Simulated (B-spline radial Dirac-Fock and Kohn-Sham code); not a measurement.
Model: Dirac-Fock (average of configuration) total-energy differences with a finite nucleus, the Breit interaction including its frequency dependence, and self-energy and vacuum-polarisation corrections. Program: a radial finite-basis atomic code. Free neutral atoms.

Q: Order these X-ray lines by photon energy, lowest first.
A. Es Lγ6
B. U Lα2
C. At Lγ3
D. Po Lβ7
E. Am Lγ3
F. At Lβ5

A: B (13436.8 eV), D (13626.5 eV), F (14170.2 eV), C (16729.4 eV), E (22641.8 eV), A (25716.9 eV).

Values without a named source are computed, but for edge energies of neutral atoms, which are taken from tables.
